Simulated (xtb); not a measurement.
Someone meant to run GFN2-xTB run with xtb on C₃H₇, charge +1, singlet, at a GFN2-xTB geometry (a state made from the parent by changing its charge).

xtb was given this input:
```
$ xtb mol.xyz --gfn 2 --chrg 1 --uhf 0 --json

# file mol.xyz
10

C     1.24701992    0.22197963    0.19072894
C     0.03215475   -0.27921982   -0.35640899
C    -1.27506950    0.02159251    0.12017772
H     1.91425546   -0.61745011    0.44033137
H     1.12260656    0.88662236    1.04259355
H     1.83835994    0.70493350   -0.60250462
Hh     0.10928443   -0.94898519   -1.21132822
H    -1.81431902   -0.91369587    0.33603075
H    -1.89021454    0.40868774   -0.70680523
H    -1.30460378    0.69377365    0.97469641
```

It wrote (shortened):

```
########################################################################
[ERROR] Program stopped due to fatal error
-2- reading geometry input 'mol.xyz' failed
-1- Error: Cannot map symbol to atomic number
 --> mol.xyz:9:1-2
  |
9 | Hh     0.10928443   -0.94898519   -1.21132822
  | ^^ unknown element
  |
########################################################################
```

Task: Why isn't this the intended calculation, and what should change?

Result: The element symbol of atom 7 was typed as Hh. The program stops before any SCF cycle: `-1- Error: Cannot map symbol to atomic number`. Mend: type H.
```diff
-Hh     0.10928443   -0.94898519   -1.21132822
+H      0.10928443    -0.94898519    -1.21132822
```
The mended run converges to -9.48762 Eh.
